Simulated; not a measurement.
## CH5FSSi: structure from calculated spectroscopic constants

These gas-phase data were calculated for one isomer of CH5FSSi at BLYP-D3(BJ)/def2-SVP (harmonic, unscaled wavenumbers; equilibrium rotational constants with average atomic masses):

```
rotational constants            : 7.777, 2.607, 2.26 GHz
all wavenumbers above 1500 cm⁻¹ : 3082, 3072, 2973, 2202, 2172
dipole moment                   : 1.76 D (PBE0/def2-TZVPD)
```

Candidates:

(1) `C[Si@H](F)S`, a singlet
(2) `CS[SiH2]F`, a singlet

**Question.** Which candidate do the data belong to?

**Answer.** Candidate (2). No mode falls between 2500 and 2800 cm⁻¹, where the S–H stretch of (1) would stand.

The same quantities for all candidates:

```
     rotational constants (GHz)   wavenumbers above 1500 cm⁻¹  dipole (D)  E above the lowest, BLYP-D3(BJ)/def2-SVP (kcal/mol)
(1)         5.769, 3.112, 2.263  3052, 3050, 2961, 2580, 2181        1.54                                                  0.0
(2)          7.777, 2.607, 2.26  3082, 3072, 2973, 2202, 2172        1.76                                                 14.4
```

Each candidate is one conformer. Programs: an electronic-structure code.

Time and hardware: 6 timed runs behind this (inputs of 9 atoms) took 14 to 84 s of wall time each (median 25 s), on one thread of Arm Neoverse V2. Launch command: `dft run input.yaml --threads 1 --pin off --max-ram 2610MiB --events-out events.jsonl --progress --plain --runs-dir runs`. The hosts were shared, and the program was a development build.
